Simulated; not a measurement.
# Al23N23H52 rod of 10 cages (charge 0, multiplicity 1)

The numbers are results of PBE-D3(BJ)/def2-SVP run with an electronic-structure code, not measurements.

```yaml
HOMO: -4.21 eV
dipole_moment: 54.44 D
LUMO: -2.89 eV
HOMO–LUMO gap: 1.32 eV
vertical ionisation energy (Delta-SCF): 6.04 eV
vertical electron affinity (Delta-SCF): 1.40 eV
total_energy: -6861.5284 Ha
```

Bonds (Å): Al1–N2 1.972, Al1–N3 1.914, Al1–N4 2.146, Al1–Al6 2.707, Al1–H47 1.614, N2–Al5 2.014, N2–Al7 1.861, N2–H48 1.033, N3–Al6 1.957, N3–Al8 1.891, N3–Al9 1.893, N4–Al10 1.837, N4–Al11 1.916, N4–H49 1.032, Al5–N12 1.892, Al5–N19 1.954, Al5–H50 1.596, Al6–N12 1.901, Al6–H51 1.704, Al6–H52 1.590, Al7–N13 1.831, Al7–N14 2.002, Al7–N20 1.946, Al8–N13 1.945, Al8–N15 2.010, Al8–H53 1.592, Al9–N16 1.956, Al9–Al18 2.725, Al9–H54 1.593, Al9–H55 1.698, Al10–N14 1.953, Al10–N15 1.842, Al10–N21 1.991, Al11–N16 1.867, Al11–N22 2.059, Al11–H56 1.602, N12–Al17 1.931, N12–Al23 1.970, N13–Al17 2.146, N13–H57 1.033, N14–H58 1.032, N14–H59 1.032, N15–Al18 2.008, N15–H60 1.033, N16–Al18 1.989, N16–Al25 1.882, Al17–Al23 2.722, Al17–N27 1.968, Al17–H61 1.605, Al18–N28 2.127, Al18–H62 1.615, N19–Al24 1.850, N19–Al29 2.022, N19–H63 1.034, N20–Al24 2.003, N20–H64 1.032, N20–H65 1.032, N21–Al26 1.956, N21–H66 1.033, N21–H67 1.032, N22–Al26 1.859, N22–Al30 1.918, N22–H68 1.033, Al23–N31 1.905, Al23–H69 1.593, Al23–H70 1.683, Al24–N27 1.852, Al24–N35 1.909, Al25–N32 1.987, Al25–Al34 2.765, Al25–H71 1.588, Al25–H72 1.696, Al26–N28 1.837, Al26–N36 1.971, N27–Al33 2.028, N27–H73 1.033, N28–Al34 1.934, N28–H74 1.032, Al29–N31 1.880, Al29–N37 1.925, Al29–H75 1.598, Al30–N32 1.885, Al30–N38 2.022, Al30–H76 1.593, N31–Al33 1.908, N31–Al39 1.982, N32–Al34 1.952, N32–H77 1.034, Al33–N42 1.943, Al33–H78 1.597, Al34–N43 2.132, Al34–H79 1.601, N35–Al40 2.064, N35–H80 1.031, N35–H81 1.031, N36–Al41 1.971, N36–H82 1.034, N36–H83 1.033, N37–Al40 1.892, N37–Al44 2.016, N37–H84 1.034, N38–Al41 1.929, N38–H85 1.033, N38–H86 1.034, Al39–N45 1.963, Al39–H87 1.614, Al39–H88 1.619, Al40–N42 1.885, Al40–H89 1.602, Al41–N43 1.898, Al41–H90 1.598, N42–Al46 2.012, N42–H91 1.035, N43–H92 1.033, N43–H93 1.034, Al44–N45 1.938, Al44–H94 1.612, Al44–H95 1.619, N45–Al46 1.938, N45–H96 1.037, Al46–H97 1.611, Al46–H98 1.621. Bond angles (°): N2–Al1–N3 108.2, N2–Al1–N4 95.5, N2–Al1–Al6 91.6, N2–Al1–H47 128.0, N3–Al1–N4 101.8, N3–Al1–Al6 46.3, N3–Al1–H47 122.0, N4–Al1–Al6 147.7, N4–Al1–H47 87.2, Al6–Al1–H47 112.6, Al1–N2–Al5 103.8, Al1–N2–Al7 113.3, Al1–N2–H48 109.3, Al5–N2–Al7 108.6, Al5–N2–H48 106.0, Al7–N2–H48 115.1, Al1–N3–Al6 88.7, Al1–N3–Al8 123.2, Al1–N3–Al9 109.9, Al6–N3–Al8 116.4, Al6–N3–Al9 115.7, Al8–N3–Al9 103.3, Al1–N4–Al10 113.2, Al1–N4–Al11 98.9, Al1–N4–H49 101.1, Al10–N4–Al11 115.1, Al10–N4–H49 115.9, Al11–N4–H49 110.5, N2–Al5–N12 103.0, N2–Al5–N19 106.7, N2–Al5–H50 106.5, N12–Al5–N19 104.2, N12–Al5–H50 128.6, N19–Al5–H50 106.3, Al1–Al6–N3 45.0, Al1–Al6–N12 98.8, Al1–Al6–H51 44.4, Al1–Al6–H52 138.5, N3–Al6–N12 111.0, N3–Al6–H51 87.7, N3–Al6–H52 115.7, N12–Al6–H51 95.5, N12–Al6–H52 122.1, H51–Al6–H52 118.2, N2–Al7–N13 113.9, N2–Al7–N14 110.2, N2–Al7–N20 111.7, N13–Al7–N14 105.7, N13–Al7–N20 110.4, N14–Al7–N20 104.3, N3–Al8–N13 103.3, N3–Al8–N15 101.7, N3–Al8–H53 125.3, N13–Al8–N15 108.9, N13–Al8–H53 111.0, N15–Al8–H53 105.7, N3–Al9–N16 110.0, N3–Al9–Al18 99.7, N3–Al9–H54 122.4, N3–Al9–H55 100.1, N16–Al9–Al18 46.8, N16–Al9–H54 115.2, N16–Al9–H55 87.7, Al18–Al9–H54 137.2, Al18–Al9–H55 43.1, H54–Al9–H55 115.1, N4–Al10–N14 105.7, N4–Al10–N15 114.1, N4–Al10–N21 110.0, N14–Al10–N15 114.7, N14–Al10–N21 106.3, N15–Al10–N21 105.7, N4–Al11–N16 105.3, N4–Al11–N22 103.4, N4–Al11–H56 122.7, N16–Al11–N22 104.1, N16–Al11–H56 120.4, N22–Al11–H56 97.4, Al5–N12–Al6 100.5, Al5–N12–Al17 124.0, Al5–N12–Al23 115.0, Al6–N12–Al17 114.2, Al6–N12–Al23 115.7, Al17–N12–Al23 88.5, Al7–N13–Al8 116.2, Al7–N13–Al17 112.4, Al7–N13–H57 116.0, Al8–N13–Al17 105.0, Al8–N13–H57 106.6, Al17–N13–H57 98.7, Al7–N14–Al10 105.4, Al7–N14–H58 108.2, Al7–N14–H59 112.3, Al10–N14–H58 113.3, Al10–N14–H59 112.2, H58–N14–H59 105.5, Al8–N15–Al10 109.5, Al8–N15–Al18 105.9, Al8–N15–H60 104.7, Al10–N15–Al18 116.1, Al10–N15–H60 116.1, Al18–N15–H60 103.5, Al9–N16–Al11 117.9, Al9–N16–Al18 87.4, Al9–N16–Al25 108.5, Al11–N16–Al18 125.6, Al11–N16–Al25 114.0, Al18–N16–Al25 99.5, N12–Al17–N13 97.6, N12–Al17–Al23 46.3, N12–Al17–N27 106.8, N12–Al17–H61 133.1, N13–Al17–Al23 143.9, N13–Al17–N27 100.0, N13–Al17–H61 89.6, Al23–Al17–N27 91.0, Al23–Al17–H61 115.7, N27–Al17–H61 117.4, Al9–Al18–N15 89.3, Al9–Al18–N16 45.8, Al9–Al18–N28 140.7, Al9–Al18–H62 123.6, N15–Al18–N16 102.1, N15–Al18–N28 103.4, N15–Al18–H62 104.7, N16–Al18–N28 94.9, N16–Al18–H62 151.0, N28–Al18–H62 89.3, Al5–N19–Al24 116.9, Al5–N19–Al29 105.6, Al5–N19–H63 106.6, Al24–N19–Al29 109.1, Al24–N19–H63 114.7, Al29–N19–H63 102.6, Al7–N20–Al24 107.3, Al7–N20–H64 112.1, Al7–N20–H65 113.6, Al24–N20–H64 110.0, Al24–N20–H65 108.5, H64–N20–H65 105.3, Al10–N21–Al26 107.1, Al10–N21–H66 109.8, Al10–N21–H67 111.7, Al26–N21–H66 111.1, Al26–N21–H67 111.9, H66–N21–H67 105.3, Al11–N22–Al26 110.8, Al11–N22–Al30 104.1, Al11–N22–H68 102.6, Al26–N22–Al30 115.0, Al26–N22–H68 114.7, Al30–N22–H68 108.4, N12–Al23–Al17 45.2, N12–Al23–N31 111.1, N12–Al23–H69 115.4, N12–Al23–H70 88.1, Al17–Al23–N31 99.1, Al17–Al23–H69 139.3, Al17–Al23–H70 44.8, N31–Al23–H69 121.2, N31–Al23–H70 96.5, H69–Al23–H70 118.6, N19–Al24–N20 104.4, N19–Al24–N27 112.5, N19–Al24–N35 110.9, N20–Al24–N27 108.6, N20–Al24–N35 106.1, N27–Al24–N35 113.6, N16–Al25–N32 108.8, N16–Al25–Al34 98.2, N16–Al25–H71 127.3, N16–Al25–H72 95.6, N32–Al25–Al34 44.9, N32–Al25–H71 111.6, N32–Al25–H72 88.6, Al34–Al25–H71 134.4, Al34–Al25–H72 45.2, H71–Al25–H72 117.5, N21–Al26–N22 109.2, N21–Al26–N28 111.7, N21–Al26–N36 105.6, N22–Al26–N28 112.2, N22–Al26–N36 107.8, N28–Al26–N36 110.1, Al17–N27–Al24 116.3, Al17–N27–Al33 104.6, Al17–N27–H73 107.6, Al24–N27–Al33 108.1, Al24–N27–H73 115.0, Al33–N27–H73 104.1, Al18–N28–Al26 114.0, Al18–N28–Al34 103.5, Al18–N28–H74 97.7, Al26–N28–Al34 116.8, Al26–N28–H74 115.6, Al34–N28–H74 106.9, N19–Al29–N31 104.1, N19–Al29–N37 105.5, N19–Al29–H75 103.6, N31–Al29–N37 108.0, N31–Al29–H75 120.2, N37–Al29–H75 114.0, N22–Al30–N32 103.9, N22–Al30–N38 103.3, N22–Al30–H76 119.4, N32–Al30–N38 105.4, N32–Al30–H76 120.0, N38–Al30–H76 102.6, Al23–N31–Al29 115.1, Al23–N31–Al33 100.9, Al23–N31–Al39 107.7, Al29–N31–Al33 118.6, Al29–N31–Al39 106.5, Al33–N31–Al39 107.4, Al25–N32–Al30 117.4, Al25–N32–Al34 89.2, Al25–N32–H77 103.7, Al30–N32–Al34 123.8, Al30–N32–H77 109.3, Al34–N32–H77 110.7, N27–Al33–N31 102.0, N27–Al33–N42 107.6, N27–Al33–H78 105.2, N31–Al33–N42 104.9, N31–Al33–H78 128.9, N42–Al33–H78 106.7, Al25–Al34–N28 90.0, Al25–Al34–N32 46.0, Al25–Al34–N43 143.3, Al25–Al34–H79 113.7, N28–Al34–N32 104.3, N28–Al34–N43 98.2, N28–Al34–H79 126.1, N32–Al34–N43 97.5, N32–Al34–H79 127.3, N43–Al34–H79 90.1, Al24–N35–Al40 110.9, Al24–N35–H80 115.7, Al24–N35–H81 115.4, Al40–N35–H80 103.7, Al40–N35–H81 105.4, H80–N35–H81 104.6, Al26–N36–Al41 112.5, Al26–N36–H82 111.2, Al26–N36–H83 113.0, Al41–N36–H82 107.2, Al41–N36–H83 108.7, H82–N36–H83 103.8, Al29–N37–Al40 118.5, Al29–N37–Al44 108.0, Al29–N37–H84 109.3, Al40–N37–Al44 107.6, Al40–N37–H84 111.0, Al44–N37–H84 100.9, Al30–N38–Al41 118.5, Al30–N38–H85 107.3, Al30–N38–H86 105.4, Al41–N38–H85 112.1, Al41–N38–H86 109.8, H85–N38–H86 102.4, N31–Al39–N45 102.7, N31–Al39–H87 108.6, N31–Al39–H88 106.0, N45–Al39–H87 109.2, N45–Al39–H88 110.2, H87–Al39–H88 118.8, N35–Al40–N37 104.7, N35–Al40–N42 101.2, N35–Al40–H89 98.5, N37–Al40–N42 105.2, N37–Al40–H89 120.5, N42–Al40–H89 122.9, N36–Al41–N38 104.0, N36–Al41–N43 103.3, N36–Al41–H90 109.5, N38–Al41–N43 103.7, N38–Al41–H90 114.7, N43–Al41–H90 119.9, Al33–N42–Al40 121.1, Al33–N42–Al46 108.1, Al33–N42–H91 107.3, Al40–N42–Al46 106.9, Al40–N42–H91 111.1, Al46–N42–H91 100.4, Al34–N43–Al41 123.7, Al34–N43–H92 102.6, Al34–N43–H93 101.2, Al41–N43–H92 113.0, Al41–N43–H93 111.7, H92–N43–H93 102.0, N37–Al44–N45 100.1, N37–Al44–H94 107.2, N37–Al44–H95 104.4, N45–Al44–H94 113.7, N45–Al44–H95 112.3, H94–Al44–H95 117.0, Al39–N45–Al44 114.1, Al39–N45–Al46 114.7, Al39–N45–H96 103.4, Al44–N45–Al46 112.7, Al44–N45–H96 105.2, Al46–N45–H96 105.3, N42–Al46–N45 100.4, N42–Al46–H97 108.6, N42–Al46–H98 103.7, N45–Al46–H97 113.4, N45–Al46–H98 111.8, H97–Al46–H98 117.1.
